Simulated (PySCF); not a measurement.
Telling isomers of C₂H₈O₄Si₂ apart by NMR

PySCF 2.14.0 with density-fitted response routines calculation with σ from GIAO-PBE0/pcSseg-1 and GFN2-xTB geometry; non-relativistic Hamiltonian, averaged over atoms made equivalent by symmetry, fast rotation or ring inversion, a single conformation, isolated molecule.

Scale: TMS for 1H and 13C (reference shieldings calculated alike). Where no couplings were computed, multiplicities follow the n + 1 count of equivalent neighbours, and m marks all less simple cases (inequivalent or close neighbours, rings, F or P nearby). Acid and N–H amide carbonyl carbons lie up to 10 ppm further downfield in solution (hydrogen bonding). Shifts are as computed. Against solution values, carbons near 30 ppm lie about +3 ppm off and those near 130 ppm about +5 ppm. Of 1309 compounds with measured shifts, 239 miss one by over three times the rms of a fit or turn the order of signals round; such compounds aren't used in these exercises. OH and NH positions are gas-phase values without hydrogen bonding to other molecules.

(1) Tabulate the signals of `O=C(O)CO[SiH2]O[SiH3]`, `COC(=O)O[SiH2]O[SiH3]`, `O=CO[Si](O)(O)C[SiH3]` and their relative energies.

(2) What is the quickest way to tell COC(=O)O[SiH2]O[SiH3] from O=CO[Si](O)(O)C[SiH3]?

(3) What is the quickest way to tell O=C(O)CO[SiH2]O[SiH3] from O=CO[Si](O)(O)C[SiH3]?

(4) What is the quickest way to tell O=C(O)CO[SiH2]O[SiH3] from COC(=O)O[SiH2]O[SiH3]?

Answers

(1) 
```tsv
SMILES	carbon types	δC	δH	E rel. (kcal/mol)
O=C(O)CO[SiH2]O[SiH3]	1×C 1×CH2	174.5, 63.3	6.13 (br s, 1H), 5.23 (s, 3H), 4.82 (s, 2H), 4.66 (s, 2H)	33.1
COC(=O)O[SiH2]O[SiH3]	1×C 1×CH3	160.1, 56.3	5.20 (s, 3H), 5.12 (s, 2H), 3.90 (s, 3H)	25.8
O=CO[Si](O)(O)C[SiH3]	1×CH 1×CH2	167.5, -8.0	8.09 (s, 1H), 4.02 (t, 3H), 2.93 (br s, 2H), 0.04 (q, 2H)	0.0
```

Energies are electronic energies at PBE0/pcSseg-1 on these geometries, without zero-point or thermal terms, each for the one conformer computed, which needn't be the lowest.

(2) Both give the same number of carbon signals, but DEPT or the intensities differ. The first has a carbonate carbon (C) at 160.1 ppm, the second a carbonyl carbon (CH) at 167.5 ppm. In the proton spectra the most deshielded non-exchanging signals are 5.20 (s, 3H) and 8.09 (s, 1H).

(3) Both give the same number of carbon signals, but DEPT or the intensities differ. The first has a carboxylic acid carbon (C) at 174.5 ppm, the second a carbonyl carbon (CH) at 167.5 ppm. In the proton spectra the most deshielded non-exchanging signals are 5.23 (s, 3H) and 8.09 (s, 1H).

(4) Both give the same number of carbon signals, but DEPT or the intensities differ. The first has an sp3 CH2 bonded to O, α to a carbonyl at 63.3 ppm, the second a methyl carbon bonded to O (CH3) at 56.3 ppm. Their most deshielded carbons lie at 174.5 and 160.1 ppm.

Run times: 3 timed runs behind this (PBE0/pcSseg-1 NMR shielding; inputs of 16 atoms) took 22 to 67 s of wall time each, on one thread of Arm Neoverse N1 or Arm Neoverse V2. The hosts were shared, so the times are rough.
